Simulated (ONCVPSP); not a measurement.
Scattering properties, ONCV potential for cadmium

```
Element                 : Cd
Generator               : ONCVPSP 4.0.1
Type                    : optimised norm-conserving Vanderbilt (ONCV)
Functional              : BLYP
Relativity              : scalar-relativistic
Frozen core             : [Ar] 3d10
Valence charge          : 20
Reference configuration : 4s2 4p6 4d10 5s2
Partial waves           : 4s+5s: rc 1.65 bohr, ncon 4, nbas 7, qcut 5.5 1/bohr, 2 projectors; 4p: rc 1.50 bohr, ncon 3, nbas 7, qcut 8.4 1/bohr, 2 projectors, debl 3.2 Ha; 4d: rc 1.80 bohr, ncon 4, nbas 9, qcut 10.1 1/bohr, 2 projectors, debl 0.3 Ha
Local potential         : polynomial inside 1.45 bohr (lpopt 5, dvloc0 4 Ha)
Core correction         : Teter function, fcfact 2.5, rcfact 1.8
```

In the d channel the program set the typed energies aside and used -0.425, 0.250 Ha.

The phase is arctan(r·R′/R) of the radial function R(r), unwrapped; energies in Ha, scanned from -5 to 5 Ha. A pole is an energy at which the radial function vanishes at the test radius. The pseudo phase is shifted by a multiple of π to meet the all-electron one at the reference energy, and phase errors are pseudo minus all-electron; the curves can meet again beyond the range given. Levels narrower than the energy grid can be missing from the lists of poles.

```tsv
channel	radius (bohr)	reference energy (Ha)	poles, all-electron	poles, pseudo	unbroken range about the reference energy with phases within 0.05 rad	phase error 1 Ha above the reference energy (rad)
s	1.68	-0.21	-3.70	-3.70, 4.89	the whole range	-0.002
p	1.52	-2.45	-1.85	-1.85	the whole range	-0.000
d	1.83	-0.43	0.07	0.07	the whole range	+0.000
```

Phases in the d channel:

```csv
E (Ha),all-electron,pseudo
-4.96,1.357,1.357
-4.72,1.350,1.351
-4.48,1.343,1.343
-4.24,1.334,1.334
-4.00,1.325,1.325
-3.76,1.314,1.314
-3.52,1.302,1.302
-3.28,1.288,1.288
-3.04,1.271,1.271
-2.80,1.252,1.252
-2.56,1.227,1.228
-2.32,1.197,1.197
-2.08,1.157,1.157
-1.84,1.102,1.102
-1.60,1.019,1.019
-1.36,0.881,0.881
-1.12,0.609,0.609
-0.88,0.008,0.008
-0.64,-0.799,-0.799
-0.40,-1.242,-1.242
-0.16,-1.452,-1.452
0.08,-1.574,-1.574
0.32,-1.661,-1.661
0.56,-1.734,-1.734
0.80,-1.803,-1.803
1.04,-1.877,-1.877
1.28,-1.965,-1.965
1.52,-2.082,-2.082
1.76,-2.250,-2.249
2.00,-2.511,-2.510
2.24,-2.911,-2.909
2.48,-3.399,-3.396
2.72,-3.802,-3.799
2.96,-4.063,-4.060
3.20,-4.227,-4.225
3.44,-4.336,-4.334
3.68,-4.413,-4.411
3.92,-4.470,-4.468
4.16,-4.514,-4.512
4.40,-4.549,-4.547
4.64,-4.578,-4.577
4.88,-4.603,-4.601
```

Cost: the ONCVPSP run behind this took 4.1 s of wall time on one thread (processor not recorded).
